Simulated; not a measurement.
The same ligand exchange along the group F, Cl, Br.

Computed with an electronic-structure code on PBE0-D4/def2-TZVP structures; ΔE is electronic, products minus reactants. CCSD(T)/CBS is the MP2 limit (def2-TZVPP, def2-QZVPP) plus CCSD(T) − MP2 in def2-TZVPP, frozen cores. This one scheme is used for every species. DFT in def2-TZVPP. For Br outer-core shells are correlated without core-valence functions, which leaves a few kJ/mol of doubt a bond. Scalar relativity is left out up to krypton. Each species was taken in one conformer, which may not be the lowest.

```tsv
reaction	CCSD(T)/CBS(def2) (kJ/mol)
`NCBF` + NH₃ → `NBF` + CH₃NH₂	-127
`NCBCl` + NH₃ → `NBCl` + CH₃NH₂	-127
`NCBBr` + NH₃ → `NBBr` + CH₃NH₂	?
```

(1) Fill in the missing values. (An estimate is asked.)

Largest T1 diagnostic: 0.012, for `NBF`.

Answers

(1) Computed: `NCBBr` + NH₃ → `NBBr` + CH₃NH₂: -127.3 kJ/mol.

Wall-clock times of runs on species here: CCSD(T)/def2-QZVPP single point (2 runs), 10 s to 2.8 min each. They ran on 2 threads of AMD EPYC 7R13 (where recorded). Some shared hosts; development build.
